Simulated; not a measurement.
All-electron atom: Cs4+ in [Kr] 4d10 5s2 5p2 6p1 (not the ground configuration). All-electron calculation, scalar-relativistic Kohn-Sham, exchange-only PBE, spin-polarised, spherical densities, finite nucleus; open shells are filled with parallel spins first (spin-orbit coupling, left out, can overturn this in heavy ions); Fermi nuclear charge, rms radius 4.8041 fm. Program: a radial shooting solver on a logarithmic mesh with Libxc functionals.

X-ray form factor f0, the Fourier transform of the density (f0(0) = 51):

sin(theta)/lambda (1/angstrom)  f0 (electrons)
0.05                                    50.241
0.1                                     48.336
0.15                                    45.940
0.2                                     43.404
0.25                                    40.811
0.3                                     38.227
0.4                                     33.429
0.5                                     29.369
0.6                                     26.002
0.8                                     21.043
1                                       17.889
1.25                                    15.157
1.5                                     12.809
2                                        8.855

The run behind this took 0.22 s on one thread (processor not recorded).
